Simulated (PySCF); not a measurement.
[Mo(Cl)2(CH3)4], neutral singlet in the gas phase. 

Z-matrix (Å, degrees):
```
Mo
C 1 2.1476
H 2 1.1055 1 109.25
H 2 1.1074 3 111.24 1 -119.32
H 2 1.1083 3 110.00 4 -122.29
C 1 2.1477 2 130.05 3 108.73
H 6 1.1054 1 109.33 2 108.53
H 6 1.1074 7 111.24 1 -119.30
H 6 1.1083 7 110.00 8 -122.30
C 1 2.1675 2 89.17 3 -43.24
H 10 1.1054 1 109.32 2 38.35
H 10 1.1069 11 108.67 3 -148.19
H 10 1.1089 11 110.15 12 -120.67
C 1 2.1680 2 133.19 3 -111.85
H 14 1.1054 1 109.40 2 -111.83
H 14 1.1069 15 108.67 7 -148.24
H 14 1.1089 15 110.16 16 -120.67
Cl 1 2.3463 2 85.71 3 35.71
Cl 1 2.3469 2 79.88 3 -175.86
```
Charge 0, spin multiplicity 1.

All levels are single points at this geometry (PBE-D3(BJ)/def2-SVP); Pople sets use spherical d functions. Orbital energies aren't observables, and empty levels follow the basis.

B3LYP-D3(BJ)/def2-TZVP in PySCF gives gap (eV) = 3.01.

Question: Estimate the gap (eV) from each of these levels: TPSSh-D3(BJ)/def2-TZVP in PySCF; BP86/6-31G* (LANL2DZ on Mo) in PySCF; M06-2X/6-31G* (LANL2DZ on Mo) in PySCF; PBE/6-31G* (LANL2DZ on Mo) in PySCF; SVWN5/6-31G* (LANL2DZ on Mo) in PySCF.

Answer: 
| level | gap (eV) |
|---|---|
| TPSSh-D3(BJ)/def2-TZVP in PySCF | 2.30 |
| BP86/6-31G* (LANL2DZ on Mo) in PySCF | 1.17 |
| M06-2X/6-31G* (LANL2DZ on Mo) in PySCF | 5.40 |
| PBE/6-31G* (LANL2DZ on Mo) in PySCF | 1.18 |
| SVWN5/6-31G* (LANL2DZ on Mo) in PySCF | 1.12 |
